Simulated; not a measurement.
C2H5BS. Total charge 0; spin multiplicity 1. The bonds changed during the relaxation, so this is another structure than the one it started from.

```xyz
9

S    -1.2274    0.5337    1.0100
C     0.0448   -0.6252    0.5772
B     0.5803    0.7900    0.2775
C     0.3639   -0.2700   -0.8497
H    -2.0683    0.4557   -0.0570
H     0.1866   -1.5252    1.1567
H     1.3029    1.6309    0.6946
H    -0.4497   -0.2473   -1.5765
H     1.2669   -0.7426   -1.2327
```

Q: What are the harmonic wavenumbers in cm⁻¹ at PBE0-D4/def2-TZVP (finite differences of forces, unscaled)? (Best estimate.)

A: Computed: 357, 401, 611, 689, 706, 765, 861, 899, 908, 945, 984, 1001, 1054, 1143, 1222, 1474, 2537, 2717, 3067, 3157, 3234.

Q: Is this a minimum?

A: Yes, all 21 modes are real.

Q: Give the ideal-gas thermochemistry at 298.15 K and 1 bar (rigid rotor, harmonic oscillator; point group C1, symmetry number 1).

A: Zero-point energy 171.9 kJ/mol; H(298) − E = 185.7 kJ/mol; entropy 281.4 J/(mol·K), of which translation 162.2, rotation 101.2, vibration 18.0; G(298) − E = 101.8 kJ/mol.

Q: And at 400, 500, 600, 800 and 1000 K?

A: 
```json
{"T (K)": "400", "H − E (kJ/mol)": "194.5", "S (J/mol/K)": "306.7", "G − E (kJ/mol)": "71.8"}
{"T (K)": "500", "H − E (kJ/mol)": "205.2", "S (J/mol/K)": "330.4", "G − E (kJ/mol)": "40.0"}
{"T (K)": "600", "H − E (kJ/mol)": "217.3", "S (J/mol/K)": "352.5", "G − E (kJ/mol)": "5.8"}
{"T (K)": "800", "H − E (kJ/mol)": "244.9", "S (J/mol/K)": "392.1", "G − E (kJ/mol)": "-68.8"}
{"T (K)": "1000", "H − E (kJ/mol)": "275.7", "S (J/mol/K)": "426.4", "G − E (kJ/mol)": "-150.7"}
```

Wall times of runs on this molecule (9 atoms): PBE0-D4/def2-TZVP relaxation, 32 s; PBE0-D4/def2-TZVP vibrational analysis, 2.3 min. They ran on 2 threads of Arm Neoverse V1. The hosts were shared with other jobs. The program was a development build.
